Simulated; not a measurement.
The palladium ion Pd+, 45 electrons, occupied as [Kr] 4d9. Method: Dirac Kohn-Sham, PBE, spin-unpolarised, spherical densities, point nucleus; open shells fill j = l - 1/2 first; computed with a radial shooting solver on a logarithmic mesh with Libxc functionals.

Normalised radial functions P(r) = r R(r) (large component), r in bohr:

r           4p1/2    4p3/2
0.004809   0.0154   0.0100
0.006466   0.0244   0.0172
0.008693   0.0388   0.0293
0.01169    0.0614   0.0489
0.01571    0.0957   0.0798
0.02113    0.1453   0.1260
0.0284     0.2120   0.1901
0.03819    0.2912   0.2691
0.05134    0.3653   0.3475
0.06903    0.3967   0.3902
0.09281    0.3300   0.3419
0.1248     0.1181   0.1510
0.1678    -0.2183  -0.1734
0.2255    -0.5329  -0.4989
0.3032    -0.5819  -0.5854
0.4077    -0.2029  -0.2525
0.5481     0.4681   0.3970
0.737      1.0182   0.9688
0.9908     1.1008   1.0976
1.332      0.7709   0.7999
1.791      0.3667   0.3974
2.408      0.1155   0.1321
3.237      0.0222   0.0271
4.353      0.0022   0.0030
5.852      0.0001   0.0001
7.868      0.0000   0.0000
10.58      0.0000   0.0000

4p1/2: eigenvalue -65.476 eV, 2 radial nodes at r = 0.140, 0.449 bohr, <r> = 1.02 bohr, 90 % of the charge inside 1.51 bohr. 4p3/2: eigenvalue -61.024 eV, 2 radial nodes at r = 0.145, 0.462 bohr, <r> = 1.05 bohr, 90 % of the charge inside 1.56 bohr.

Timing: the run behind this needed 0.14 s of wall time on one thread (processor not recorded).
